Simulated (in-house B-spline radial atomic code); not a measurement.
Ionising neutral protactinium with different functionals

Computed with an all-electron radial atomic-structure program (B-spline basis): scalar-relativistic (spin-free X2C) Hamiltonian, Fermi nucleus of rms radius 5.69952 fm, spin-polarised at highest spin, spherical fractional occupations for the functionals, and exact exchange of hybrids averaged over the configuration. The ionisation energy is the difference of two self-consistent energies, [Rn] 5f2 6d1 7s2 → [Rn] 5f2 7s2, without Breit or QED terms; ε is the level of the shell that loses the electron (its least bound occupied spin orbital). There is no spin-orbit coupling in this Hamiltonian.

| method | rung | ΔSCF (eV) | -ε(6d) (eV) |
| --- | --- | --- | --- |
| PBE0 | global hybrid | 5.60 | 3.51 |
| B3LYP | global hybrid | 5.55 | 3.25 |
| TPSSh | global hybrid | 5.60 | 3.00 |
| M06-2X | global hybrid | 5.34 | 4.27 |
| BHandHLYP | global hybrid | 5.35 | 4.10 |
| r2SCAN0 | global hybrid | 5.61 | 3.57 |
| B97-1 | global hybrid | 5.47 | 3.24 |
| HSE06 | range-separated hybrid | 5.62 | 3.13 |
| wB97X | range-separated hybrid | 5.34 | 5.30 |
| CAM-B3LYP | range-separated hybrid | 5.44 | 4.47 |
| LC-wPBE | range-separated hybrid | 5.48 | 5.69 |

Among the functionals, which spreads more, the ΔSCF values or the orbital energies?

The orbital energies: ΔSCF values span about 0.28 eV and the orbital energies 2.69 eV; here energy differences depend much less on the functional than eigenvalues do.

How do they compare with the NIST value?

NIST lists 5.9 eV ± 0.12 (semi-empirical, ground level to ground level). Errors run from -0.55 to -0.27 eV; HSE06 is closest (-0.27 eV), though others lie within the uncertainty of it, and part of that can be cancellation, since the calculations leave out spin-orbit coupling, Breit-QED terms, multiplet and fine-structure energies.

Time and hardware: 11 timed runs behind this took 0.91 to 7.2 s of wall time each (median 1.6 s), on one thread (processor not recorded).
